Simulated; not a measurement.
Input (revPBE/def2-TZVPD):

Input:
```yaml
crystal:
  periodic: [false, false, false]
  atoms:
    - {symbol: C, position_ang: [-1.55014401, 0.01612694, -0.03329130]}
    - {symbol: Se, position_ang: [0.44456922, -0.00462508, 0.00954768]}
    - {symbol: H, position_ang: [-1.92706299, -0.59608292, -0.85700175]}
    - {symbol: H, position_ang: [-1.92491067, 1.03442984, -0.16736923]}
    - {symbol: H, position_ang: [-1.96251570, -0.37785583, 0.89949748]}
basis:
  gaussian:
    orbitals: def2-TZVPD
hamiltonian:
  xc: {name: revPBE}
total_charge: -1
output: {forces: true}
```

End of the output:

```
WARN dft: RAYON_NUM_THREADS=1 ignored (pool sized by the plan → 1); use --threads N
Functional definition: revPBE
integrals: 0.04 GiB planned
750 factors; their error is unknown
mean field: 0.32 GiB planned
mean field evaluation 1: about -66429.5143 eV, gradient 3.1e1 eV
mean field evaluation 2: about -66426.8629 eV, gradient 4.4e1 eV
mean field evaluation 4: about -66431.2434 eV, gradient 9.6e-1 eV
mean field evaluation 8: about -66431.2461 eV, gradient 3.8e-2 eV
mean field evaluation 16: about -66431.2207 eV, gradient 1.5e-5 eV
mean field -66431.22067124 eV, -2441.3023309693 hartree, gradient 1.5e-5 eV, S^2 0.000000; 0 other end points of the search recorded, 0 dependent functions left out
the calculation of the forces begins
reference -66431.22073099 eV, -2441.3023331651 hartree; 22, 22 occupied and 99, 99 virtual orbitals, 750 factors
Total energy: -66431.22073099 eV, -2441.3023331651 hartree
Atom 0 at    -1.550144     0.016127    -0.033291 Å, force     0.094123    -0.000980     0.002023 eV/Å
Atom 1 at     0.444569    -0.004625     0.009548 Å, force     0.146296    -0.001520     0.003136 eV/Å
Atom 2 at    -1.927063    -0.596083    -0.857002 Å, force    -0.077208    -0.161674    -0.216736 eV/Å
Atom 3 at    -1.924911     1.034430    -0.167369 Å, force    -0.076641     0.268298    -0.034878 eV/Å
Atom 4 at    -1.962516    -0.377856     0.899497 Å, force    -0.086570    -0.104124     0.246454 eV/Å
Dipole moment:    -0.437565     0.004552    -0.009398 e Å
```
